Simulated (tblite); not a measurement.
Method: GFN2-xTB as coded in tblite; computed harmonic values from a numerical Hessian at the method's own geometry, unscaled. The method is semi-empirical: single wavenumbers can be off by several per cent or more. Modes of hydrogen on silicon can be 10 to 20 % off. One conformer each. Thermal functions are those of the rigid rotor and harmonic oscillator, without mixing of conformers.

Question: Order these by their ideal-gas entropy at 298.15 K and 1 bar, highest first (cal/(mol K)).
A. `CCCCn1nncc1C`
B. `C/C=C/[Si@@H](NC)NC=O`
C. `FC1=CP=CP=C1`
D. `ClCC1=CCOC1`
E. `C[C@@](CO)(CC#N)[SiH2]N`
F. `C=CCCC(=O)Cl`
G. `CC(=O)c1ccc(F)cc1`

Answer: B (114.5), E (107.3), A (104.4), G (94.3), F (92.3), D (86.1), C (79.8).

```json
{"SMILES": "C/C=C/[Si@@H](NC)NC=O", "atoms": "21", "mass (u)": "144.07", "symmetry number": "1", "modes under 300 cm⁻¹": "12", "ZPE (kcal/mol)": "104.4", "S translation (cal/(mol K))": "40.8", "S rotation": "30.3", "S vibration": "43.4", "S": "114.5", "Cp": "45.6"}
{"SMILES": "C[C@@](CO)(CC#N)[SiH2]N", "atoms": "21", "mass (u)": "144.07", "symmetry number": "1", "modes under 300 cm⁻¹": "10", "ZPE (kcal/mol)": "103.5", "S translation (cal/(mol K))": "40.8", "S rotation": "29.6", "S vibration": "36.8", "S": "107.3", "Cp": "46.5"}
{"SMILES": "CCCCn1nncc1C", "atoms": "23", "mass (u)": "139.11", "symmetry number": "1", "modes under 300 cm⁻¹": "9", "ZPE (kcal/mol)": "123.5", "S translation (cal/(mol K))": "40.7", "S rotation": "30.0", "S vibration": "33.7", "S": "104.4", "Cp": "40.6"}
{"SMILES": "CC(=O)c1ccc(F)cc1", "atoms": "17", "mass (u)": "138.05", "symmetry number": "1", "modes under 300 cm⁻¹": "5", "ZPE (kcal/mol)": "79.0", "S translation (cal/(mol K))": "40.7", "S rotation": "29.5", "S vibration": "24.0", "S": "94.3", "Cp": "35.6"}
{"SMILES": "C=CCCC(=O)Cl", "atoms": "14", "mass (u)": "118.02", "symmetry number": "1", "modes under 300 cm⁻¹": "5", "ZPE (kcal/mol)": "66.8", "S translation (cal/(mol K))": "40.2", "S rotation": "28.7", "S vibration": "23.3", "S": "92.3", "Cp": "29.5"}
{"SMILES": "ClCC1=CCOC1", "atoms": "14", "mass (u)": "118.02", "symmetry number": "1", "modes under 300 cm⁻¹": "4", "ZPE (kcal/mol)": "67.7", "S translation (cal/(mol K))": "40.2", "S rotation": "28.2", "S vibration": "17.7", "S": "86.1", "Cp": "26.6"}
{"SMILES": "Fc1cpcpc1", "atoms": "10", "mass (u)": "131.97", "symmetry number": "2", "modes under 300 cm⁻¹": "2", "ZPE (kcal/mol)": "36.2", "S translation (cal/(mol K))": "40.6", "S rotation": "27.2", "S vibration": "12.0", "S": "79.8", "Cp": "25.6"}
```

Entropies and Cp are for 298.15 K and 1 bar.

Cost: 3 of the runs behind this (GFN2-xTB harmonic vibrations; inputs of 14 to 21 atoms) needed 0.76 to 1.6 s of wall time each, on one thread of various AMD EPYC and Arm Neoverse processors. The hosts were shared with other jobs.
